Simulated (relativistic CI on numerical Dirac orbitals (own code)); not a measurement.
# Tl21+: computed level list

These numbers are calculated, not measured: Dirac-Coulomb-Breit CI, separate exchange-only KLI orbitals for each configuration, model QED, unscaled Slater integrals (own radial code, finite nucleus).

Configurations in the expansion (outside the closed core [Kr]): 4d¹⁰4f¹³5s, 4d¹⁰4f¹⁴, 4d¹⁰4f¹²5s², 4d¹⁰4f¹³5p, 4d¹⁰4f¹³5d, 4d¹⁰4f¹¹5s5p², 4d¹⁰4f¹²5s5p, 4d¹⁰4f¹¹5s²5p, 4d¹⁰4f¹²5p², 4d¹⁰4f¹³5f, 4d⁹4f¹⁴5s, 4d¹⁰4f¹¹5s²5d, 4d¹⁰4f¹¹5s5d², 4d¹⁰4f¹²5s5d, 4d¹⁰4f¹¹5s²5f, 4d¹⁰4f¹³6s, 4d⁹4f¹⁴5p, 4d¹⁰4f¹²5d², 4d¹⁰4f¹²5p5f, 4d¹⁰4f¹³6p, 4d¹⁰4f¹²5s6s, 4d¹⁰4f¹¹5s5p6s, 4d⁹4f¹⁴5d, 4d¹⁰4f¹²5d6s, 4d¹⁰4f¹²5s6d, 4d¹⁰4f¹²5s5g, 4d¹⁰4f¹³6f, 4d⁹4f¹³5s5p, 4d¹⁰4f¹³7p, 4d⁹4f¹⁴6s, 4d¹⁰4f¹²6s², 4d¹⁰4f¹²5s7s, 4d⁸4f¹⁴5s², 4d¹⁰4f¹³7f, 4d⁹4f¹²5s²6s, 4d⁹4f¹⁴5g. Levels of other configurations are missing.

| No. | Configuration | Term | J | E (cm⁻¹) | % | Lifetime (s) |
| --- | --- | --- | --- | --- | --- | --- |
| 1 | 4d¹⁰4f¹⁴ | ¹S | 0 | 0 | 100 |  |
| 2 | 4d¹⁰4f¹³5s | ³F° | 4 | 270037 | 100 |  |
| 3 | 4d¹⁰4f¹³5s | ³F° | 3 | 275604 | 58 | 3.83e-01 |
| 4 | 4d¹⁰4f¹³5s | ³F° | 2 | 307435 | 100 | 1.49e-03 |
| 5 | 4d¹⁰4f¹³5s | ¹F° | 3 | 313212 | 58 | 1.10e-03 |
| 6 | 4d¹⁰4f¹²5s² | ³H | 6 | 582710 | 97 |  |
| 7 | 4d¹⁰4f¹²5s² | ³F | 4 | 593318 | 60 | 1.38e-04 |
| 8 | 4d¹⁰4f¹²5s² | ³H | 5 | 617702 | 99 | 8.51e-04 |
| 9 | 4d¹⁰4f¹²5s² | ³F | 2 | 621735 | 45 | 6.33e-05 |
| 10 | 4d¹⁰4f¹²5s² | ³H | 4 | 628090 | 38 | 4.65e-06 |
| 11 | 4d¹⁰4f¹²5s² | ³F | 3 | 631251 | 99 | 1.14e-06 |
| 12 | 4d¹⁰4f¹³5p | ³D | 3 | 646585 | 61 | 4.83e-11 |
| 13 | 4d¹⁰4f¹³5p | ³G | 4 | 650959 | 44 | 4.75e-11 |
| 14 | 4d¹⁰4f¹²5s² | ³P | 2 | 659997 | 52 | 3.64e-05 |
| 15 | 4d¹⁰4f¹²5s² | ³H | 4 | 661266 | 56 | 3.30e-07 |
| 16 | 4d¹⁰4f¹²5s² | ³P | 0 | 669262 | 82 |  |
| 17 | 4d¹⁰4f¹²5s² | ¹I | 6 | 673984 | 97 | 1.70e-03 |
| 18 | 4d¹⁰4f¹²5s² | ³P | 1 | 680867 | 99 | 1.37e-03 |
| 19 | 4d¹⁰4f¹³5p | ³G | 3 | 685181 | 77 | 4.77e-11 |
| 20 | 4d¹⁰4f¹³5p | ³F | 2 | 693237 | 40 | 4.57e-11 |
| 21 | 4d¹⁰4f¹²5s² | ¹D | 2 | 695708 | 48 | 1.03e-07 |
| 22 | 4d¹⁰4f¹²5s² | ¹S | 0 | 771433 | 82 | 1.48e-04 |
| 23 | 4d¹⁰4f¹³5p | ³G | 5 | 886720 | 100 | 1.07e-11 |
| 24 | 4d¹⁰4f¹³5p | ³D | 2 | 889204 | 52 | 1.10e-11 |
| 25 | 4d¹⁰4f¹³5p | ¹F | 3 | 898422 | 44 | 1.04e-11 |
| 26 | 4d¹⁰4f¹³5p | ³F | 4 | 906931 | 71 | 9.96e-12 |
| 27 | 4d¹⁰4f¹³5p | ³D | 1 | 914843 | 100 | 1.12e-11 |
| 28 | 4f¹²(3H)5s<4H>5p | ⁵G° | 6 | 915536 | 48 | 3.20e-09 |
| 29 | 4f¹²(3F)5s<4F>5p | ⁵D° | 4 | 928673 | 22 | 7.05e-09 |
| 30 | 4d¹⁰4f¹³5p | ³G | 4 | 928775 | 53 | 1.06e-11 |

Energies count from the lowest computed level; ° marks odd parity; lifetimes are radiative, by E1, M1, E2, M2 decay to levels of this space only; some are left blank where a channel outside the calculation adds to the decay or the decay crosses a small, uncertain gap. Percentages are summed over parent terms; the parents shown are those of the largest component, closed shells are left out there, and <> holds an intermediate term.

The mean weight of the leading LS term, summed over parents, in these 30 levels is 69 %, and that of the leading jj configuration (from the same eigenvectors) 94 %, so jj coupling describes them better and the LS labels are nominal.

At this charge transitions that keep the count of f electrons are usually good to a few per cent. Terms inside the open d or f shell come out 10 to 20 % too wide with unscaled integrals. Levels that differ in their count of f electrons can be misplaced by several ten thousand cm⁻¹, since the correlation energy of f electrons is missing or only estimated; rates across such gaps can be off by orders of magnitude. The computed lowest level isn't the tabulated ground level, which NIST ASD gives as 4f13 5s °; for such ions that label comes from theory and may be the wrong one.

LS names give the leading component of a level, which can be under half, so a name can repeat, a term be missing and a line seem to break the LS rules.

The run behind this took 20 s (wall time) on one thread (processor not recorded).
